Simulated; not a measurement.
`OBC(F)Cl` + HCl → `OBCl` + `FCCl` at 700 K and 1 bar (ligand exchange at a B–C bond).

Gas-phase electronic energies from the program, PBE0-D4/def2-TZVP geometries. CCSD(T)/CBS is the MP2 limit (def2-TZVPP, def2-QZVPP) plus CCSD(T) − MP2 in def2-TZVPP, frozen cores. This one scheme is used for every species. One conformer a species, not always the lowest.

```
   species  CCSD(T)/CBS energy (Eh)  H − E (kJ/mol)  S (J/(mol·K))
`OBC(F)Cl`               -699.43644           191.1          411.5
       HCl               -460.38127            38.4          211.8
    `OBCl`               -561.03999           114.9          320.4
    `FCCl`               -598.81139           117.8          315.0
```

H − E and S are ideal-gas, rigid-rotor, harmonic terms from PBE0-D4/def2-TZVP, for one conformer and one mirror image of each species. 1 Eh = 2625.50 kJ/mol, R = 8.31446 J/(mol·K).

Task: By hand: ΔE, ΔH, ΔS and ΔG.

Result: ΔE = (-561.03999) + (-598.81139) − (-699.43644) − (-460.38127) = -0.03367 Eh = -88.4 kJ/mol. Δ(H − E) = 114.9 + 117.8 − 191.1 − 38.4 = 3.2, so ΔH = -85.2 kJ/mol. ΔS = 320.4 + 315.0 − 411.5 − 211.8 = 12.1 J/(mol·K). ΔG = -85.2 − 700 × (12.1)/1000 = -93.7 kJ/mol.

Task: By hand: the equilibrium constant, and the temperature at which ΔG would vanish if ΔH and ΔS stayed fixed.

Result: log₁₀ K = −ΔG/(RT ln 10) = 7.0. ΔH and −TΔS have one sign here, so there is no such temperature.

The number of gas molecules stays the same, so ΔS is small and ΔH decides. A doubt of 5 kJ/mol in ΔE shifts log₁₀ K by 0.4 here. Other conformers and mirror images would add mixing entropy, several J/(mol·K) or more a flexible species. These are equilibria of isolated gas molecules and say nothing of rates. Largest T1 diagnostic: 0.013 (customary marks: 0.02 for closed shells, 0.045 for open ones).

ΔS is within the doubt of such terms, so its sign, and with it that verdict, could turn.

Wall times of runs on species here (2 to 8 atoms): PBE0-D4/def2-TZVPP single point (4 runs), 0.2 to 3.6 s each on 2 to 4 threads; PBE0-D4/def2-TZVP relaxation (3 runs), 0.65 to 39 s each on 2 threads; CCSD(T)/def2-QZVPP single point (3 runs), 0.95 s to 4.8 min each on 2 to 4 threads; PBE0-D4/def2-TZVP vibrational analysis (4 runs), 1.5 s to 2.3 min each on 2 to 4 threads. They ran on Arm Neoverse V1 or Arm Neoverse V2 (where recorded). Some hosts were shared, so the times are rough. The program was a development build.
